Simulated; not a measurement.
Values are calculated unless marked as measured or tabulated.
Pt III, configuration [Xe] 4f14 5d8. Level of theory: Dirac Kohn-Sham, BLYP, spin-unpolarised, spherical densities, point nucleus; open shells are shared between the two j in proportion to 2j + 1 (a radial shooting solver on a logarithmic mesh with Libxc functionals).

Radial electron density D(r) = 4 pi r^2 rho(r):

| r (bohr) | D(r) (e/bohr) |
|---|---|
| 0.0006421 | 5.150 |
| 0.0008564 | 7.994 |
| 0.001142 | 12.27 |
| 0.001524 | 18.55 |
| 0.002016 | 27.21 |
| 0.002689 | 39.31 |
| 0.003586 | 54.84 |
| 0.004783 | 73.05 |
| 0.006379 | 91.62 |
| 0.008508 | 106.4 |
| 0.01135 | 112.6 |
| 0.01514 | 108.6 |
| 0.02003 | 100.9 |
| 0.02671 | 102.3 |
| 0.03562 | 121.2 |
| 0.04751 | 142.4 |
| 0.06337 | 138.0 |
| 0.08452 | 116.2 |
| 0.1127 | 120.1 |
| 0.1504 | 134.3 |
| 0.1989 | 104.1 |
| 0.2653 | 72.90 |
| 0.3539 | 84.89 |
| 0.472 | 73.72 |
| 0.6296 | 38.70 |
| 0.8397 | 22.82 |
| 1.12 | 16.63 |
| 1.494 | 9.121 |
| 1.976 | 3.711 |
| 2.636 | 1.061 |
| 3.516 | 0.1859 |
| 4.689 | 0.01519 |

D(r) has 4 maxima, at r = 0.0116, 0.0527, 0.147, 0.383 bohr, and minima at 0.0228, 0.0945, 0.272 bohr, inside which lie 2.03, 11.08, 30.04 electrons.

Timing: the run behind this needed 0.24 s of wall time on one thread (processor not recorded).
